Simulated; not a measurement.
Values are calculated unless marked as measured or tabulated.
Ionisation ladder of lutetium, from Lu LXVII to Lu LXXI. Each ion is in the ground configuration listed by NIST, and IE = E(next ion) - E(this ion), with E = 0 for the bare nucleus. Code: a radial shooting solver on a logarithmic mesh with Libxc functionals. Model: scalar-relativistic Kohn-Sham, LDA (Slater exchange, VWN5 correlation), spin-polarised, spherical densities, finite nucleus; open shells are filled with parallel spins first (spin-orbit coupling, left out, can overturn this in heavy ions); Fermi nuclear charge, rms radius 5.37 fm.

| species | configuration | E (hartree) | IE, Delta-SCF (eV) | <r> HOMO (bohr) | IE, NIST (eV) | kind | error (eV) |
|---|---|---|---|---|---|---|---|
| Lu LXVII | [He] 2s2 2p1 | -7281.4937 | 16252.9 | 0.0692 | 17120 | theory | -867.1 |
| Lu LXVIII | [He] 2s2 | -6684.2122 | 17634.3 | 0.0783 | 17610 | theory | +24.3 |
| Lu LXIX | [He] 2s1 | -6036.1630 | 17949.4 | 0.0780 | 17928.1 | theory | +21.4 |
| Lu LXX | [He] | -5376.5330 | 72480 | 0.0192 | 72322.9 | theory | +157.5 |
| Lu LXXI | 1s1 | -2712.9272 | 73823 | 0.0191 | 73804.4 | theory | +18.2 |

Reference values: NIST Atomic Spectra Database (exp. = measured, semi-emp. = semi-empirical, theory = theoretical value adopted there). The ionisation energy per charge of the ion left behind rises most, in proportion, at Lu LXX ([He]), from 260.14 to 1035.4 eV. Open shells are spherical and high-spin; term and fine-structure splittings are not resolved. Spin-orbit splitting is averaged out at the scalar-relativistic level.

Cost: 5 timed runs behind this needed 0.02 to 0.07 s of wall time each (median 0.03 s), on one thread (processor not recorded).
